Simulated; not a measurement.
Stepwise reaction of `CC(C)(C)[O][Ge][O]C(C)(C)C` with hydrogen fluoride, as a gas-phase model of exchange steps in deposition or etching. ΔE in kJ/mol.

Computed with an electronic-structure code on PBE0-D4/def2-TZVP structures; ΔE is electronic, products minus reactants. CCSD(T)/CBS adds triple-zeta CCSD(T) − MP2 to the extrapolated MP2 energy (def2 sets, frozen cores). This one scheme is used for every species. Functionals use def2-TZVPP. B3LYP here is the variant with VWN-RPA as its local correlation; programs differ in this. For Ge outer-core shells are correlated without core-valence functions, which leaves a few kJ/mol of doubt a bond. Scalar relativity is left out up to krypton. Each species was taken in one conformer, which may not be the lowest.

```
step                                                                 reaction  PBE-D4  B3LYP-D4  ωB97M-V  CCSD(T)/CBS
   1  `CC(C)(C)[O][Ge][O]C(C)(C)C` + H–F → `CC(C)(C)[O][Ge][F]` + `CC(C)(C)O`   -51.4     -54.5    -59.1        -42.8
```

Q: Give the row of step 2, `CC(C)(C)[O][Ge][F]` + H–F → `[F][Ge][F]` + `CC(C)(C)O`. (Best estimate.)

A: Computed: 
| step | reaction | PBE-D4 | B3LYP-D4 | ωB97M-V | CCSD(T)/CBS |
| --- | --- | --- | --- | --- | --- |
| 2 | `CC(C)(C)[O][Ge][F]` + H–F → `[F][Ge][F]` + `CC(C)(C)O` | -24.4 | -22.2 | -28.5 | -17.4 |

Q: By hand: ΔE of the 2 steps together at CCSD(T)/CBS.

A: (-42.8) + (-17.4) = -60.2 kJ/mol, or -30.1 kJ/mol a step.

In ΔE each step is higher than the one before. All are downhill at CCSD(T)/CBS. PBE-D4 differs from CCSD(T)/CBS by -8.6 to -7.0 kJ/mol a step. Isolated molecules leave out the surface, adducts and barriers. Largest T1 diagnostic: 0.015.

Wall-clock times of runs on species here (2 to 29 atoms): PBE0-D4/def2-TZVPP single point (5 runs), 0.15 to 6 s each on 2 to 11 threads, plus one NVIDIA H100 GPU for 2 of the runs; PBE0-D4/def2-TZVP relaxation (5 runs), 0.76 to 36 s each on 2 to 11 threads, plus one NVIDIA H100 GPU for 2 of the runs. They ran on AMD EPYC 7R13 or Arm Neoverse V1 (where recorded). Some hosts and some GPUs were shared, and the program was a development build.
